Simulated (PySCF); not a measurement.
**Two-component Hartree-Fock for Ds⁹²⁺ (darmstadtium, charge +92)**

Start: [Ar]. Calculated with PySCF 2.14 in an uncontracted even-tempered set (17 s from 44 bohr⁻², ratio 2.4; 15 p from 57 bohr⁻², ratio 2.4; 4 d from 200 bohr⁻², ratio 2.6; 4 f from 290 bohr⁻², ratio 2.6): generalised Hartree-Fock with the X2C-1e Hamiltonian and a Gaussian nucleus; one run each with spin-orbit coupling (SO) switched off, then screened by Boettger's factors.

| spinor shell | electrons | ε, spin-free (eV) | ε, screened SO (eV) | weight of nominal j (screened SO) | rms radius, screened SO (bohr) |
| --- | --- | --- | --- | --- | --- |
| 1s1/2 | 2 | -192364.8 | -192111.7 | 1.000 | 0.0112 |
| 2s1/2 | 2 | -46120.3 | -46043.9 | 1.000 | 0.0456 |
| 2p1/2 | 2 | -37418.1 | -45049.6 | 1.000 | 0.0373 |
| 2p3/2 | 4 | -37418.1 | -35168.2 | 1.000 | 0.0491 |
| 3s1/2 | 2 | -17968.9 | -17946.8 | 1.000 | 0.113 |
| 3p1/2 | 2 | -15497.5 | -17536.7 | 1.000 | 0.106 |

Where does 3p3/2 lie, and what is the 3p spin-orbit splitting (screened SO)?

At -14864.9 eV, 2671.8 eV above 3p1/2.

```csv
quantity,spin-free,screened SO
E (hartree),-32805.64281,-33107.84822
M_J,0,0
⟨J²⟩,0.000,0.000
⟨L²⟩,0.000,0.394
⟨S²⟩,0.000,0.394
```

Breit and QED terms are absent; they matter most for the inner s and p1/2 levels.

Densities and radii are taken from the X2C orbitals without a picture-change correction, which distorts them close to the nucleus.

Without spin-orbit coupling the j labels of p, d and f shells carry no meaning; the spin-free column gives the mean over the occupied spinors of each nl shell.

Of two timed runs behind this, the shorter took 5.8 s of wall time and the longer 5.9 s, on one thread of Intel Xeon Platinum 8259CL. The hosts were shared with other jobs, which can slow a run. Work shared with other runs, such as the integrals, isn't counted.
